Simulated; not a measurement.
Reactions of `O[Si](O)(O)[O][GaH2]`.

Computed with an electronic-structure code on PBE0-D4/def2-TZVP structures; ΔE is electronic, products minus reactants. CBS: MP2 limit from def2 TZ/QZ plus the TZ coupled-cluster correction, frozen cores. This one scheme is used for every species, atoms too. Open shells (•) are unrestricted, without spin–orbit coupling. Spin–orbit coupling would lower the free atoms: a little for O, Si; clearly for Ga. For Ga, Se outer-core shells are correlated without core-valence functions, so the limit isn't a true one: a few kJ/mol of doubt a bond, and 10 to 20 or more in all where bonds break to atoms. Scalar relativity is left out up to krypton. Each species was taken in one conformer, which may not be the lowest. Close contacts that the SMILES don't draw, and that count in the energies: Ga···O 2.20 Å in `O[Si](O)(O)[O][GaH2]`.

Task: Order these by ΔE at CCSD(T)/CBS, lowest first. (An estimate is asked.)
A. `O[Si](O)(O)[O][GaH2]` + `O[SiH2]F` → `O[Si](O)(O)O[SiH2]F` + `[OH][GaH2]`
B. `O[Si](O)(O)[O][GaH2]` → `[O][GaH2]`• + `O[Si](O)O`•
C. `O[Si](O)(O)[O][GaH2]` + `C[SeH]` → `C[Se][GaH2]` + orthosilicic acid
D. `O[Si](O)(O)[O][GaH2]` + `O[SiH](S)Cl` → `S[SiH](Cl)[O][GaH2]` + orthosilicic acid
E. `O[Si](O)(O)[O][GaH2]` + `CCS` → `CCS[Si](O)(O)O` + `[OH][GaH2]`
F. `O[Si](O)(O)[O][GaH2]` + HCl → `O[Si](O)(O)Cl` + `[OH][GaH2]`
G. `O[Si](O)(O)[O][GaH2]` → Ga• + 5 H• + 4 O• + Si•

Result: C (-4.9 kcal/mol), D (+0.7 kcal/mol), A (+2.7 kcal/mol), F (+9.7 kcal/mol), E (+19.4 kcal/mol), B (+148.2 kcal/mol), G (+1015.6 kcal/mol).

Largest T1 diagnostic: 0.019, for `[O][GaH2]`•.

Wall-clock times of runs on species here (2 to 15 atoms): PBE0-D4/def2-TZVP relaxation (15 runs), 0.65 s to 3.6 min each on 2 to 4 threads, plus one NVIDIA H100 GPU for 3 of the runs; PBE0-D4/def2-TZVP vibrational analysis (13 runs), 1.5 s to 4.1 min each on 2 to 4 threads, plus one NVIDIA H100 GPU for one of the runs. They ran on various AMD EPYC, Arm Neoverse and Intel Xeon processors (where recorded). Some hosts and some GPUs were shared, so the times are rough. The program was a development build.
